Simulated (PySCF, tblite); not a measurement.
Isomers of C4H7ClF2O2S, one GFN2-xTB conformer each. Single-point energies are computed at PBE0/pcSseg-1 (PySCF, gas phase, no added dispersion term), electronic only.

Question: Rank them by PBE0/pcSseg-1 energy, lowest first (kJ/mol).
A. `[CH3:1][CH2:2][CH2:3][C:4]([F:5])([F:6])[S:7](=[O:8])(=[O:9])[Cl:10]` with C1–C2–C3–C4 180°, C2–C3–C4–F5 62°, C3–C4–S7–O8 -65°
B. `[CH3:1][CH:2]([CH3:3])[C:4]([F:5])([F:6])[S:7](=[O:8])(=[O:9])[Cl:10]` with C1–C2–C4–F5 -176°, C2–C4–S7–O8 86°

Answer: A (0.0), B (1.9).

Neighbours about 10 kJ/mol apart or less (CCCC(F)(F)S(=O)(=O)Cl and CC(C)C(F)(F)S(=O)(=O)Cl) can change places with a better method, another conformer or zero-point energy. GFN2-xTB itself gives, in the same order: 11.6, 0.0. GFN2-xTB puts CC(C)C(F)(F)S(=O)(=O)Cl lowest instead.

Which frontier levels, dipoles and rotational constants go with these structures?

| SMILES | HOMO (eV, PBE0/pcSseg-1) | LUMO (eV) | dipole (D) | A, B, C (MHz) |
| --- | --- | --- | --- | --- |
| CCCC(F)(F)S(=O)(=O)Cl | -9.31 | -1.72 | 3.53 | 1934, 599.6, 555.5 |
| CC(C)C(F)(F)S(=O)(=O)Cl | -9.25 | -1.71 | 3.48 | 1669, 803.3, 696.0 |

What happens when harmonic zero-point energies from GFN2-xTB frequencies are added?

| SMILES | ZPE (kJ/mol) | electronic (kJ/mol) | with ZPE (kJ/mol) |
| --- | --- | --- | --- |
| CCCC(F)(F)S(=O)(=O)Cl | 301.1 | 0.0 | 0.0 |
| CC(C)C(F)(F)S(=O)(=O)Cl | 300.8 | 1.9 | 1.7 |

The zero-point energies span 0.3 kJ/mol. The order is unchanged.

As an exercise, what shares would exp(−E/RT) give at 2000 K from these electronic energies alone (no entropy, no degeneracies)?

RT = 16.629 kJ/mol: CCCC(F)(F)S(=O)(=O)Cl 52.9 %, CC(C)C(F)(F)S(=O)(=O)Cl 47.1 %.

Wall time of the runs with 17 atoms in the input, where recorded: PBE0/pcSseg-1 NMR shielding in PySCF (2 runs), 47 to 80 s each. They ran on one thread of Arm Neoverse N1 (where recorded). The times give a sense of scale. Some hosts were shared, so the times are rough.
